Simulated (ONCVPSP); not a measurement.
PBEsol ONCV dataset for protactinium (Pa), scalar-relativistic all-electron reference.

The input file (ONCVPSP 4.0.1):

```
# ATOM AND REFERENCE CONFIGURATION
# atsym  z   nc   nv     iexc    psfile
  Pa 91.00   14    4  -116133      upf
#
#   n    l    f
    1    0    2.00
    2    0    2.00
    2    1    6.00
    3    0    2.00
    3    1    6.00
    3    2   10.00
    4    0    2.00
    4    1    6.00
    4    2   10.00
    4    3   14.00
    5    0    2.00
    5    1    6.00
    5    2   10.00
    6    0    2.00
    5    3    2.00
    6    1    6.00
    6    2    1.00
    7    0    1.75
#
# PSEUDOPOTENTIAL AND OPTIMIZATION
# lmax
    3
#
#   l,   rc,      ep,       ncon, nbas, qcut
    0    3.20    0.00    4    7    1.80
    1    2.60    0.00    4    8    6.10
    2    3.10    0.00    5    8    2.90
    3    1.95    0.00    4    9    7.10
#
# LOCAL POTENTIAL
# lloc, lpopt,  rc(5),   dvloc0
    4    5    1.25    0.00
#
# VANDERBILT-KLEINMAN-BYLANDER PROJECTORs
# l, nproj, debl
    0    3    3.80
    1    3    1.60
    2    1    3.80
    3    2    0.80
#
# MODEL CORE CHARGE
# icmod, fcfact, rcfact
    3    2.00    1.60
#
# LOG DERIVATIVE ANALYSIS
# epsh1, epsh2, depsh
   -2.00    5.00    0.02
#
# OUTPUT GRID
# rlmax, drl
    6.00    0.01
#
# TEST CONFIGURATIONS
# ncnf
    4
# nvcnf
#   n    l    f
    4
    5    3    2.00
    6    1    6.00
    6    2    1.00
    7    0    2.00
#
    4
    5    3    2.00
    6    1    6.00
    6    2    1.00
    7    0    1.00
#
    4
    5    3    2.00
    6    1    6.00
    6    2    1.00
    7    0    0.00
#
    4
    5    3    1.00
    6    1    6.00
    6    2    2.00
    7    0    2.00
#
```

Command:

```bash
oncvpsp.x < Pa.dat > Pa.out
```

Resulting log (shortened: citation, most of the input echo, consistency checks and plot data are left out):

```
ONCVPSP  (Optimized Norm-Conservinng Vanderbilt PSeudopotential)
scalar-relativistic version 4.0.1

#   n    l    f        energy (Ha)
    1    0    2.00    -4.1533895E+03
    2    0    2.00    -7.7337060E+02
    2    1    6.00    -6.4456236E+02
    3    0    2.00    -1.9453201E+02
    3    1    6.00    -1.5869510E+02
    3    2   10.00    -1.2717043E+02
    4    0    2.00    -4.9218101E+01
    4    1    6.00    -3.7512378E+01
    4    2   10.00    -2.5584590E+01
    4    3   14.00    -1.2872898E+01
    5    0    2.00    -1.0878029E+01
    5    1    6.00    -7.2846184E+00
    5    2   10.00    -3.4712378E+00
    6    0    2.00    -1.7318603E+00
    5    3    2.00    -1.3806783E-01
    6    1    6.00    -8.7511541E-01
    6    2    1.00    -1.3495460E-01
    7    0    1.75    -1.9778847E-01

Reference configufation results
  iterations    23
  all-electron total energy (Ha)   -2.71991711D+04

Begin loop to  construct optimized pseudo wave functions
and semi-local pseudopoentials for all angular momenta

   Wellstate for l =  0  n = 11
     eigenvalue =   3.6022
     asymptotic potential =   4.1022
     half-point radius =  5.7472

   Wellstate for l =  0  n = 13
     eigenvalue =   7.4022
     asymptotic potential =   7.9022
     half-point radius =  5.4498

Calculating optimized projector #   1

 for l=   0

    Fraction of norm inside rc  0.279706
    Optimizing pswf for qcut=   1.80 a_B^-1,  ecut=   1.61 Ha
    Residual kinetic energy error=  1.15D-03 Ha

    Energy error per electron        Cutoff
         Ha          eV             Ha
         0.01000     0.27211        0.99
         0.00100     0.02721        1.73
         0.00010     0.00272        4.36
         0.00001     0.00027       10.55

Calculating optimized projector #   2

 for l=   0

    Fraction of norm inside rc  0.145488
    Optimizing pswf for qcut=   1.80 a_B^-1,  ecut=   1.61 Ha
    Residual kinetic energy error=  8.92D-01 Ha

    Energy error per electron        Cutoff
         Ha          eV             Ha
         0.01000     0.27211       11.32
         0.00100     0.02721       15.54
         0.00010     0.00272       17.72
         0.00001     0.00027       21.62

Calculating optimized projector #   3

 for l=   0

    Fraction of norm inside rc  0.112069
    Optimizing pswf for qcut=   1.80 a_B^-1,  ecut=   1.61 Ha
    Residual kinetic energy error=  1.30D+00 Ha

    Energy error per electron        Cutoff
         Ha          eV             Ha
         0.01000     0.27211       14.44
         0.00100     0.02721       17.17
         0.00010     0.00272       20.20
         0.00001     0.00027       30.81

   Wellstate for l =  1  n =  8
     eigenvalue =   0.7249
     asymptotic potential =   1.2249
     half-point radius =  5.8106

   Wellstate for l =  1  n =  9
     eigenvalue =   2.3249
     asymptotic potential =   2.8249
     half-point radius =  4.8397

Calculating optimized projector #   1

 for l=   1

    Fraction of norm inside rc  0.881768
    Optimizing pswf for qcut=   6.10 a_B^-1,  ecut=  18.61 Ha
    Residual kinetic energy error=  2.38D-08 Ha

    Energy error per electron        Cutoff
         Ha          eV             Ha
         0.01000     0.27211        6.42
         0.00100     0.02721       10.29
         0.00010     0.00272       12.83
         0.00001     0.00027       14.70

Calculating optimized projector #   2

 for l=   1

    Fraction of norm inside rc  0.118117
    Optimizing pswf for qcut=   6.10 a_B^-1,  ecut=  18.61 Ha
    Residual kinetic energy error=  1.41D-07 Ha

    Energy error per electron        Cutoff
         Ha          eV             Ha
         0.01000     0.27211        5.64
         0.00100     0.02721       10.73
         0.00010     0.00272       13.51
         0.00001     0.00027       15.58

Calculating optimized projector #   3

 for l=   1

    Fraction of norm inside rc  0.158365
    Optimizing pswf for qcut=   6.10 a_B^-1,  ecut=  18.61 Ha
    Residual kinetic energy error=  1.52D-06 Ha

    Energy error per electron        Cutoff
         Ha          eV             Ha
         0.01000     0.27211        9.43
         0.00100     0.02721       13.19
         0.00010     0.00272       15.53
         0.00001     0.00027       17.24

Calculating optimized projector #   1

 for l=   2

    Fraction of norm inside rc  0.537943
    Optimizing pswf for qcut=   2.90 a_B^-1,  ecut=   4.21 Ha
    Residual kinetic energy error=  1.19D-03 Ha

    Energy error per electron        Cutoff
         Ha          eV             Ha
         0.01000     0.27211        3.12
         0.00100     0.02721        4.27
         0.00010     0.00272        8.28
         0.00001     0.00027       16.56

   Wellstate for l =  3  n =  6
     eigenvalue =   0.6619
     asymptotic potential =   1.1619
     half-point radius =  4.3206

Calculating optimized projector #   1

 for l=   3

    Fraction of norm inside rc  0.749155
    Optimizing pswf for qcut=   7.10 a_B^-1,  ecut=  25.22 Ha
    Residual kinetic energy error=  5.61D-04 Ha

    Energy error per electron        Cutoff
         Ha          eV             Ha
         0.01000     0.27211       20.72
         0.00100     0.02721       24.19
         0.00010     0.00272       67.90
         0.00001     0.00027       95.45

Calculating optimized projector #   2

 for l=   3

    Fraction of norm inside rc  0.125847
    Optimizing pswf for qcut=   7.10 a_B^-1,  ecut=  25.22 Ha
    Residual kinetic energy error=  5.16D-04 Ha

    Energy error per electron        Cutoff
         Ha          eV             Ha
         0.01000     0.27211       20.18
         0.00100     0.02721       24.16
         0.00010     0.00272       35.31
         0.00001     0.00027       74.84

Construct Vanderbilt / Kleinmman-Bylander projectors

B matrix Hermiticity error, ll=   0
   1   2   -1.1033E-04
   1   3   -2.5261E-04
   2   3   -1.7614E-04

  Orthonormal projector coefficients  1.6764E+01  4.1259E+00  6.9178E-01

B matrix Hermiticity error, ll=   1
   1   2   -1.4297E-04
   1   3    2.8296E-04
   2   3    9.3376E-05

  Orthonormal projector coefficients  1.2032E+01  2.0074E+00  2.2772E-01

B matrix Hermiticity error, ll=   3
   1   2    1.1657E-04

  Orthonormal projector coefficients -3.9668E+00 -3.1166E+00

Model core correction analysis
  based on d2Exc/dn_idn_j

d2excae - all-electron derivatives

   -1.422817D-02   -1.321457D-02   -6.411509D-03   -3.685508D-03
   -1.321424D-02   -1.972740D-02   -9.934266D-03   -3.492138D-03
   -6.411020D-03   -9.934055D-03   -1.706201D-02   -1.691063D-02
   -3.684457D-03   -3.491512D-03   -1.690517D-02   -2.402440D-02

d2excps - pseudofunction derivatives with no core correction

   -3.545503D-02   -2.473560D-02   -8.412211D-03   -3.708016D-03
   -2.473706D-02   -2.486977D-02   -1.127703D-02   -4.289026D-03
   -8.412097D-03   -1.127690D-02   -1.750686D-02   -1.754911D-02
   -3.706993D-03   -4.288496D-03   -1.754355D-02   -2.414316D-02

rms 2nd derivative error    6.875885E-03

rmatch, rhocmatch    1.4175    2.7062

Teter function model core charge with specified parameters

d2excps - pseudofunction derivatives with core correction

   -2.414739D-02   -1.801503D-02   -7.166392D-03   -3.533414D-03
   -1.801521D-02   -1.946795D-02   -9.860929D-03   -4.064376D-03
   -7.166000D-03   -9.860648D-03   -1.693518D-02   -1.745934D-02
   -3.532406D-03   -4.063841D-03   -1.745391D-02   -2.416037D-02

rms 2nd derivative error    3.031507E-03

Pseudoatom total energy  -28.587413

Diagnostic tests using Vanderbilt-Kleinman-Bylander pseudopotentials
  1 or more projectors used as specified by nproj input data

   l    rcore       rmatch      e in        delta e   norm test  slope test

   0   3.2169611   3.3146350  -0.1977885  -0.0000001   1.0000036   0.9999964
   0   3.2169611   3.3146350   3.6022115   0.0000227   1.0000969   1.0000969
   0   3.2169611   3.3146350   7.4022115   0.0001764   1.0001476   1.0001476

   1   2.6092548   2.6884774  -0.8751154  -0.0000003   1.0000964   1.0001000
   1   2.6092548   2.6884774   0.7248846   0.0000105   1.0001806   1.0001806
   1   2.6092548   2.6884774   2.3248846   0.0000651   1.0002177   1.0002177

   2   3.1035441   3.1977745  -0.1349546   0.0000000   1.0000005   1.0000024

   3   1.9580033   2.0174525  -0.1380678  -0.0000002   1.0001364   1.0001263
   3   1.9580033   2.0174525   0.6619322   0.0000019   1.0003170   1.0003170

 Testing for bound ghosts
   n   l    E NL Schr. Eq   E Basis Diag.   E Cutoff

       0                       -6.053265     25.13  WARNING - GHOST(-)
   1   0       -0.197789       -0.196636     25.13

   2   1       -0.875116       -0.875114     58.24

   3   2       -0.134955       -0.134058     26.75

   4   3       -0.138068       -0.136455    128.78

 Testing for highly-localized positive-energy ghosts
       l    <radius>/rc     E Basis Diag.   E Cutoff

       0        0.392579        4.069191     25.13  WARNING - GHOST(+)

       1        0.188060        2.136846     58.24  WARNING - GHOST(+)

       2        0.300240        0.007488     26.75  WARNING - GHOST(+)

Test configuration 0

   n   l     f        eae           eps        diff
   1   0  2.0000-4153.38945549
   2   0  2.0000 -773.37059534
   2   1  6.0000 -644.56235810
   3   0  2.0000 -194.53201069
   3   1  6.0000 -158.69509738
   3   2 10.0000 -127.17043149
   4   0  2.0000  -49.21810138
   4   1  6.0000  -37.51237782
   4   2 10.0000  -25.58459037
   4   3 14.0000  -12.87289753
   5   0  2.0000  -10.87802924
   5   1  6.0000   -7.28461836
   5   2 10.0000   -3.47123779
   6   0  2.0000   -1.73186034
   5   3  2.0000   -0.13806783   -0.13806801   -1.81D-07
   6   1  6.0000   -0.87511541   -0.87511568   -2.75D-07
   6   2  1.0000   -0.13495460   -0.13495458    1.79D-08
   7   0  1.7500   -0.19778847   -0.19778860   -1.32D-07

    Total energies and differences
      AE_ref= -2.71991711D+04  AE_tst= -2.71991711D+04  dif=  0.00D+00
      PS_ref= -2.85874128D+01  PS_tst= -2.85874128D+01  dif=  2.13D-14
      PSP excitation error= -2.13D-14

Test configuration 1

   n   l     f        eae           eps        diff
   1   0  2.0000-4153.33822956
   2   0  2.0000 -773.31957724
   2   1  6.0000 -644.51133457
   3   0  2.0000 -194.48106776
   3   1  6.0000 -158.64415381
   3   2 10.0000 -127.11949272
   4   0  2.0000  -49.16713365
   4   1  6.0000  -37.46140868
   4   2 10.0000  -25.53362477
   4   3 14.0000  -12.82194062
   5   0  2.0000  -10.82706867
   5   1  6.0000   -7.23364562
   5   2 10.0000   -3.42024342
   6   0  2.0000   -1.68059191
   5   3  2.0000   -0.08718150   -0.08780645   -6.25D-04
   6   1  6.0000   -0.82376869   -0.82422236   -4.54D-04
   6   2  1.0000   -0.08769716   -0.08778362   -8.65D-05
   7   0  2.0000   -0.15412725   -0.15408720    4.01D-05

    Total energies and differences
      AE_ref= -2.71991711D+04  AE_tst= -2.71992150D+04  dif= -4.39D-02
      PS_ref= -2.85874128D+01  PS_tst= -2.86313642D+01  dif= -4.40D-02
      PSP excitation error=  2.01D-05

Test configuration 2

   n   l     f        eae           eps        diff
   1   0  2.0000-4153.55838267
   2   0  2.0000 -773.53878653
   2   1  6.0000 -644.73056664
   3   0  2.0000 -194.69990156
   3   1  6.0000 -158.86298916
   3   2 10.0000 -127.33831217
   4   0  2.0000  -49.38605239
   4   1  6.0000  -37.68032934
   4   2 10.0000  -25.75252683
   4   3 14.0000  -13.04080077
   5   0  2.0000  -11.04587241
   5   1  6.0000   -7.45247792
   5   2 10.0000   -3.63912882
   6   0  2.0000   -1.90040833
   5   3  2.0000   -0.30500545   -0.30240692    2.60D-03
   6   1  6.0000   -1.04336578   -1.04156507    1.80D-03
   6   2  1.0000   -0.28828608   -0.28792731    3.59D-04
   7   0  1.0000   -0.33657577   -0.33676258   -1.87D-04

    Total energies and differences
      AE_ref= -2.71991711D+04  AE_tst= -2.71989714D+04  dif=  2.00D-01
      PS_ref= -2.85874128D+01  PS_tst= -2.83875926D+01  dif=  2.00D-01
      PSP excitation error= -1.70D-04

Test configuration 3

   n   l     f        eae           eps        diff
   1   0  2.0000-4153.81347927
   2   0  2.0000 -773.79262945
   2   1  6.0000 -644.98443323
   3   0  2.0000 -194.95318548
   3   1  6.0000 -159.11627169
   3   2 10.0000 -127.59158583
   4   0  2.0000  -49.63937858
   4   1  6.0000  -37.93364578
   4   2 10.0000  -26.00581164
   4   3 14.0000  -13.29402603
   5   0  2.0000  -11.29883069
   5   1  6.0000   -7.70539877
   5   2 10.0000   -3.89198961
   6   0  2.0000   -2.15356134
   5   3  2.0000   -0.55497028   -0.54691718    8.05D-03
   6   1  6.0000   -1.29443946   -1.28911113    5.33D-03
   6   2  1.0000   -0.51360757   -0.51265276    9.55D-04

    Total energies and differences
      AE_ref= -2.71991711D+04  AE_tst= -2.71985373D+04  dif=  6.34D-01
      PS_ref= -2.85874128D+01  PS_tst= -2.79528497D+01  dif=  6.35D-01
      PSP excitation error= -8.08D-04

Test configuration 4

psatom: WARNING lschvkbb convergence error n,l,iter=   4   3   1
ea(ii),et,emin,emax -1.895760E-01 -1.706184E-01 -1.706184E-01 -1.706184E-01
run_config: WARNING for fully non-local PS atom, stg. 2
 WARNING no output for configuration 5
```

Note: ghosts flagged at negative energy: s at -164.7 eV; GHOST(+) flagged for d at 0.20 eV, p at 58.1 eV, s at 110.7 eV. A true bound ghost makes a file unfit for plane-wave use.

The run took about 6.5 s on one core of a shared server CPU.
